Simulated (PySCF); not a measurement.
Intended: CH3ClFIn, singlet, at a GFN2-xTB geometry (such geometries of metal compounds can be far from the true shape) (all electrons, no relativity), CASSCF(4,6)/STO-3G (PySCF).

PySCF was given this input:
```python
from pyscf import gto, scf, mcscf
import numpy

mol = gto.M(
    atom='''
In    0.08211421   -0.15390864    0.10881678
F    -1.47705476   -1.37406473    0.14032734
Cl   -0.44308634    1.75854798   -1.06176148
C     1.78625652   -1.06362287    1.21889936
H     2.10048422   -0.36860985    1.99026361
H     2.58818591   -1.25283687    0.51303864
H     1.39615546   -1.98402538    1.63827814
''',
    basis='sto-3g',
    verbose=4,
)

mf = scf.RHF(mol)
mf.kernel()
mc = mcscf.CASSCF(mf, 6, 4)
mc.fix_spin_(ss=0.0)
mc.max_cycle_macro = 1
mc.kernel()
occ = numpy.linalg.eigvalsh(mc.fcisolver.make_rdm1(mc.ci, mc.ncas, mc.nelecas))[::-1]
ss = mc.fcisolver.spin_square(mc.ci, mc.ncas, mc.nelecas)[0]
print('natural occupations', occ.round(4), ' <S^2>', round(ss, 4))
```

Output, abridged:

```
CAS (2e+2e, 6o), ncore = 40, nvir = 3
max_cycle_macro = 1
max_cycle_micro = 4
conv_tol = 1e-07
conv_tol_grad = None
orbital rotation max_stepsize = 0.02
orbital rotation threshold for CI restart = 0.01
augmented hessian ah_max_cycle = 30
augmented hessian ah_conv_tol = 1e-12
augmented hessian ah_linear dependence = 1e-14
augmented hessian ah_level shift = 1e-08
augmented hessian ah_start_tol = 2.5
augmented hessian ah_start_cycle = 3
augmented hessian ah_grad_trust_region = 3
kf_trust_region = 3
kf_interval = 4
ci_response_space = 4
ci_grad_trust_region = 3
with_dep4 0
natorb = False
canonicalization = True
sorting_mo_energy = False
ao2mo_level = 2
internal_rotation = False
******** <class 'pyscf.fci.addons.SpinPenaltyFCISolver'> ********
max. cycles = 50
conv_tol = 1e-08
davidson only = True
linear dependence = 1e-12
level shift = 0.001
max iter space = 12
nroots = 1
pspace_size = 400
spin = None
CASCI E = -6274.75710744971  S^2 = 0.0000000
Set conv_tol_grad to 0.000316228
macro iter   1 ( 21 JK    4 micro), CASSCF E = -6274.76781205804  dE = -1.07046083e-02  S^2 = 0.0000000
               |grad[o]|=0.0277  |grad[c]|=0.0811  |ddm|=0.0285  |maxRot[o]|=0.231
1-step CASSCF not converged,   1 macro ( 21 JK   4 micro) steps
CASSCF canonicalization
Density matrix diagonal elements [1.97812950e+00 1.96829440e+00 1.75168827e-04 2.07037141e-02
 2.55948444e-02 7.10237023e-03]
CASSCF energy = -6274.76781205804
CASCI E = -6274.76781205804  E(CI) = -3.77077611466029  S^2 = 0.0000000
natural occupations [1.9849e+00 1.9624e+00 3.8000e-02 1.2600e-02 1.9000e-03 2.0000e-04]  <S^2> 0.0
```

**Question.** Why isn't this the intended calculation, and what should change?

**Answer.** max_cycle_macro is too small. The run doesn't converge: `1-step CASSCF not converged,   1 macro ( 21 JK   4 micro) steps`. Mend: leave the default.
```diff
 mc.fix_spin_(ss=0.0)
-mc.max_cycle_macro = 1
 mc.kernel()
```
The mended run converges to -6274.78016 Eh.
